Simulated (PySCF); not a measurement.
## At⁺: ionisation energy

At⁺ [Xe] 4f14 5d10 6s2 6p4 (3P) → At²⁺ [Xe] 4f14 5d10 6s2 6p3 (4S), as a difference of total energies. All numbers are calculated (PySCF 2.14, scalar relativity through the core potential, in aug-cc-pwCVTZ-PP with ECP60MDF). Correlated levels: valence: 5s2 5p6 5d10 frozen. The calculations carry no spin-orbit coupling.

Task: Order these methods by the ionisation energy they give, lowest first.
A. CCSD(T) (valence)
B. MP2 (valence)
C. UHF
D. CCSD (valence)

Result: C (16.649 eV), B (17.299 eV), D (17.426 eV), A (17.453 eV).

Spin-orbit coupling is strong in these open shells (close to jj coupling). The scalar numbers leave it out and a first-order estimate fails, so it can dominate the gap to the real levels.

Errors of the correlated levels include the incompleteness of this basis and the frozen core.

For comparison: 17.88 ± 0.02 eV (semi-empirical (NIST evaluation); NIST Atomic Spectra Database, ionization energies).
